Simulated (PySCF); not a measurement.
Species: C7H10OSSi.
SMILES with atom numbers: `[CH:1]#[C:2][C:3]1=[C:4]([S@@:5]([CH3:6])=[O:7])[CH2:8][SiH2:9][CH2:10]1`

Definitions: NICS(0) = −σiso at the ring centroid; NICS(1) = −σiso and NICS(1)zz = −σzz at ±1 Å along the ring normal z. Level: GIAO PBE0/pcSseg-1 (PySCF, non-relativistic, gas phase) on the GFN2-xTB geometry, one conformer.

Ring bond lengths (Å), with Mayer bond orders in brackets: C3–C4 1.335 (1.61), C4–C8 1.489 (1.08), C8–Si9 1.909 (0.89), Si9–C10 1.913 (0.88), C10–C3 1.509 (1.07).

Problem. Give the NICS values of each ring in ppm.

Solution. 
```tsv
ring	type	NICS(0)	NICS(1), two faces	NICS(1)zz, two faces	rms pucker (Å)	centre to ring atoms, mean (Å)
C3–C4–C8–Si9–C10	5-membered ring with Si; formal bonds 1 double, 4 single	-2.5	-2.8 / -2.6	0.2 / -0.2	0.00	1.38
```

Problem. What can be read from them?

Solution. 
- C3–C4–C8–Si9–C10: mean NICS(1)zz 0.0 ppm, near zero. C8, Si9, C10 have four or more neighbours; no verdict on aromaticity is drawn.

Problem. At the first NICS(1) probe listed for ring C3–C4–C8–Si9–C10, 1 Å off the ring, what do the in-plane components average?

Solution. The isotropic value is a third of the trace: (3 × -2.8 − (0.2))/2 = -4.3 ppm.

Problem. What are the shieldings of the ring atoms and their hydrogens in the same run (means over atoms taken as equivalent)?

Solution. 
```json
{"atoms": "C3", "environment": "fully substituted alkene carbon", "σ isotropic (ppm)": "61.3", "principal values of the symmetric part, first atom (ppm)": "-33.1, 77.4, 139.7"}
{"atoms": "C4", "environment": "fully substituted alkene carbon", "σ isotropic (ppm)": "7.2", "principal values of the symmetric part, first atom (ppm)": "-93.7, 28.3, 87.0"}
{"atoms": "C8", "environment": "sp3 carbon bound to silicon", "σ isotropic (ppm)": "173.4", "principal values of the symmetric part, first atom (ppm)": "162.8, 166.5, 191.0"}
{"atoms": "Si9", "environment": "SiH2 silicon", "σ isotropic (ppm)": "385.2", "principal values of the symmetric part, first atom (ppm)": "350.6, 382.1, 422.8"}
{"atoms": "C10", "environment": "sp3 carbon bound to silicon", "σ isotropic (ppm)": "162.4", "principal values of the symmetric part, first atom (ppm)": "135.8, 154.0, 197.4"}
{"atoms": "H on C8", "environment": "methylene hydrogen", "σ isotropic (ppm)": "29.52", "principal values of the symmetric part, first atom (ppm)": "24.3, 28.5, 35.8"}
{"atoms": "H on C8", "environment": "methylene hydrogen", "σ isotropic (ppm)": "29.22", "principal values of the symmetric part, first atom (ppm)": "23.3, 28.3, 36.1"}
{"atoms": "H on Si9", "environment": "Si–H hydrogen", "σ isotropic (ppm)": "27.21", "principal values of the symmetric part, first atom (ppm)": "24.0, 24.6, 33.0"}
{"atoms": "H on Si9", "environment": "Si–H hydrogen", "σ isotropic (ppm)": "27.21", "principal values of the symmetric part, first atom (ppm)": "23.8, 24.6, 33.2"}
{"atoms": "H on C10", "environment": "methylene hydrogen", "σ isotropic (ppm)": "29.53", "principal values of the symmetric part, first atom (ppm)": "24.8, 28.1, 35.7"}
{"atoms": "H on C10", "environment": "methylene hydrogen", "σ isotropic (ppm)": "29.60", "principal values of the symmetric part, first atom (ppm)": "25.1, 28.2, 35.5"}
```

The PBE0/pcSseg-1 NMR shielding run behind this (20 atoms in its input) took 2 min of wall time on one thread of Arm Neoverse N1, with a peak memory of 1.1 GiB. The host was shared, so the time is rough.
